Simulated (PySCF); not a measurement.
# Excitation energy of At⁺ by level of theory

At⁺ [Xe] 4f14 5d10 6s2 6p4 (3P) → At⁺ [Xe] 4f14 5d10 6s1 6p4 7s1 (5P), as a difference of total energies. Calculation: PySCF 2.14, in aug-cc-pVTZ-PP with ECP60MDF; scalar relativity through the core potential. Correlated levels: valence: 5s2 5p6 5d10 frozen. The calculations carry no spin-orbit coupling.

```
           method  excitation energy (cm⁻¹)
              UHF                    173260
    MP2 (valence)                    171460
SCS-MP2 (valence)                    172360
   CCSD (valence)                    166180
CCSD(T) (valence)                    154070
```

Spin-orbit coupling is strong in these open shells (close to jj coupling). The scalar numbers leave it out and a first-order estimate fails, so it can dominate the gap to the real levels.

The upper state lies above the first ionisation limit, where it may autoionise and the basis confines it. A Rydberg-like electron needs more diffuse functions than a valence basis has.

The promoted electron is Rydberg-like, and one or two diffuse shells describe it only roughly, which tends to raise the upper state.

The coupled-cluster amplitudes are large for the upper state (T1 above 0.03 or a double amplitude above 0.15), so a single reference is strained.
